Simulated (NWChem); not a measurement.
```json
[
 {"": "A", "SMILES": "C/C=C(\\C)Cl", "formula": "C4H7Cl", "geometry optimised at": "B3LYP/6-31G* (spherical d)"},
 {"": "B", "SMILES": "ICl", "formula": "ICl", "geometry optimised at": "PBE-D3(BJ)/def2-SVP"},
 {"": "C", "SMILES": "[OH][Ti]([OH])([F])[F]", "formula": "TiH2O2F2", "geometry optimised at": "PBE-D3(BJ)/def2-SVP"},
 {"": "D", "SMILES": "C[C@@H](O)[SiH3]", "formula": "C2H8OSi", "geometry optimised at": "PBE0/def2-SVP"}
]
```

**Question.** Rank by dipole moment, lowest first, as NWChem gives it at MN15-L/def2-SVP; def2 core potentials past Kr. Flexible species stand in one conformer each, which need not be the lowest.

**Answer.** D (1.18 D), B (1.65 D), A (2.12 D), C (3.33 D)
